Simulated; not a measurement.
One change: `O=C[SiH2][SiH2][AlH2]` becomes `O=C[SiH2][SiH2]F`.

PBE0-D4/def2-TZVP geometries, multiplicity 1. Each molecule was computed in one conformer, which needn't be the lowest.

| property | `O=C[SiH2][SiH2][AlH2]` |
| --- | --- |
| HOMO energy (PBE/def2-TZVPP) / eV | -5.59 |
| HOMO energy (PBE0/def2-TZVPP) / eV | -6.90 |
| HOMO–LUMO gap (ωB97M-V/def2-TZVPP) / eV | 8.24 |
| HOMO energy (B3LYP/def2-TZVPP) / eV | -6.69 |
| LUMO energy (PBE/def2-TZVPP) / eV | -3.19 |
| HOMO–LUMO gap (PBE0/def2-TZVPP) / eV | 4.47 |

Q: Give the same properties after the change, and the shifts. (Estimate.)

A: the program gave:
```csv
property,`O=C[SiH2][SiH2]F`,shift
HOMO energy (PBE/def2-TZVPP) / eV,-5.86,-0.27
HOMO energy (PBE0/def2-TZVPP) / eV,-7.32,-0.42
HOMO–LUMO gap (ωB97M-V/def2-TZVPP) / eV,10.05,1.81
HOMO energy (B3LYP/def2-TZVPP) / eV,-7.11,-0.42
LUMO energy (PBE/def2-TZVPP) / eV,-3.01,0.18
HOMO–LUMO gap (PBE0/def2-TZVPP) / eV,5.47,1.00
```

With PBE0 the HOMO falls by 0.42 eV and the LUMO rises by 0.58 eV, so the gap widens by about 1.00 eV. PBE moves the HOMO by -0.27 eV and ωB97M-V by -0.59 eV.

B3LYP here is the variant with VWN-RPA as its local correlation; programs differ in this.

Positive LUMOs are unbound, so they and the gaps depend on the basis.

Wall-clock times of runs on species here (10 to 12 atoms): PBE0-D4/def2-TZVPP single point (2 runs), 2.8 to 4.4 s each; wB97M-V/def2-TZVPP single point (2 runs), 11 to 17 s each; PBE0-D4/def2-TZVP relaxation (2 runs), 33 s to 2.9 min each. They ran on 4 threads of Arm Neoverse V1. The hosts were shared with other jobs. The program was a development build.
